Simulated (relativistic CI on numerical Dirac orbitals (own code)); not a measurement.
# What each ingredient does to the levels of Mc XXXVII

Base calculation: Dirac-Coulomb-Breit CI, orbitals from a KLI potential per configuration, QED by a radiative potential, unscaled Slater integrals.

Configuration list (outside the closed core [Kr] 4d10 4f14): 5s²5p⁶5d¹⁰5f, 5s²5p⁶5d¹⁰6s, 5s²5p⁶5d¹⁰5g, 5s²5p⁶5d⁹5f², 5s²5p⁶5d¹⁰6p, 5s²5p⁶5d⁹5f6s, 5s²5p⁶5d⁹5f5g, 5s²5p⁶5d¹⁰6d, 5s²5p⁵5d¹⁰5f², 5s²5p⁶5d⁹5f6p, 5s²5p⁶5d¹⁰6f, 5s²5p⁶5d¹⁰7s, 5s²5p⁵5d¹⁰5f5g, 5s²5p⁶5d¹⁰7p, 5s5p⁶5d¹⁰5f², 5s²5p⁶5d¹⁰6g, 5s²5p⁶5d¹⁰7d, 5s²5p⁵5d¹⁰5f6s, 5s²5p⁶5d¹⁰8s. Double excitations out of closed p, d and f shells are left out; levels of such configurations are missing from the list, as are those of other unlisted configurations, and high levels can miss mixing partners.

Variants: (1) configuration mixing switched off. Shifts of the energy above 5s²5p⁶5d¹⁰5f ²F°5/2, in cm⁻¹, for the lowest level and the first level of each name with at least 55 % of one term (blank where a level changes its place among those of its configuration and J or its character, or is not in the variant):

```csv
Level,Base,Δ(1)
5s²5p⁶5d¹⁰5f ²F°5/2,0,0
5s²5p⁶5d¹⁰5f ²F°7/2,89611,-103
5s²5p⁶5d¹⁰6s ²S1/2,287103,+1547
5s²5p⁶5d¹⁰6p ²P°1/2,749353,-1628
5s²5p⁶5d¹⁰6p ²P°3/2,1669571,-284
5s²5p⁶5d⁹5f² ⁴F3/2,1706534,-12869
5s²5p⁶5d⁹5f² ⁴P1/2,1776389,-12364
5s²5p⁶5d⁹5f² ⁴K15/2,1809446,-10104
5s²5p⁶5d⁹5f² ²L17/2,1831693,-9600
5s²5p⁶5d⁹5f² ²D3/2,1841375,-12580
5s²5p⁶5d⁹5f² ⁴K17/2,1897915,-9637
```

At this charge transitions that keep the count of f electrons are usually good to a few per cent. Terms inside the open d or f shell come out 10 to 20 % too wide with unscaled integrals. Levels that differ in their count of f electrons can be misplaced by several ten thousand cm⁻¹, since the correlation energy of f electrons is missing or only estimated; rates across such gaps can be off by orders of magnitude.

Ionisation energy from one configuration of each of the two ions, the ground ones as tabulated or assumed: base 1103.6 eV.

LS names give the leading component of a level, which can be under half, so a name can repeat, a term be missing and a line seem to break the LS rules.

Timing: of two timed runs behind this, the shorter took 2.3 s of wall time and the longer 2.4 s, on one thread of Arm Neoverse V1. The hosts were shared with other jobs.
